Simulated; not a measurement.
Reactions of C2H9NOSn, SMILES `C[NH][SnH2][O]C`.

Isolated molecules relaxed with PBE0-D4/def2-TZVP; ΔE leaves out vibrations. CBS: MP2 limit from def2 TZ/QZ plus the TZ coupled-cluster correction, frozen cores. This one scheme is used for every species. Triplets are unrestricted, without spin–orbit coupling. Elements past krypton have def2 core potentials. For Ge, Se, Sn outer-core shells are correlated without core-valence functions, which leaves a few kJ/mol of doubt a bond. Scalar relativity is left out up to krypton. Each species was taken in one conformer, which may not be the lowest.

Q: Order these by ΔE at CCSD(T)/CBS, lowest first. (Best estimate.)
A. `C[NH][SnH2][O]C` + `[OH][Ge][Cl]` → `C[O][Ge][Cl]` + `C[O][SnH2][NH2]`
B. `C[NH][SnH2][O]C` + `[OH][GeH2][SH]` → `C[O][GeH2][SH]` + `C[NH][SnH2][OH]`
C. `C[NH][SnH2][O]C` + `O=C1CCCO1` → `CC1CCC(=O)O1` + `C[NH][SnH2][OH]`
D. `C[NH][SnH2][O]C` + CH₃SH → `C[O][SnH2][S]C` + CH₃NH₂
E. `C[NH][SnH2][O]C` + `C=C([SiH3])S` → `C=C([SiH3])SC` + `C[O][SnH2][NH2]`
F. `C[NH][SnH2][O]C` + `C[SeH]` → `C[O][SnH2][Se]C` + CH₃NH₂
G. `C[NH][SnH2][O]C` → `[CH2]` (triplet) + `C[O][SnH2][NH2]`

A: F (-20.3 kcal/mol), C (-18.3 kcal/mol), D (-14.5 kcal/mol), E (-9.6 kcal/mol), B (-1.1 kcal/mol), A (+2.6 kcal/mol), G (+93.8 kcal/mol).

Largest T1 diagnostic: 0.015, for `C[O][Ge][Cl]`.

Wall-clock times of runs on species here (3 to 15 atoms): PBE0-D4/def2-TZVP relaxation (17 runs), 2.4 s to 1.7 min each on 2 to 8 threads, plus one NVIDIA H100 GPU for 4 of the runs; PBE0-D4/def2-TZVP vibrational analysis (11 runs), 1.9 s to 5.1 min each on 2 to 8 threads. They ran on various AMD EPYC, Arm Neoverse and Intel Xeon processors (where recorded). Some hosts and some GPUs were shared with other jobs. The program was a development build.
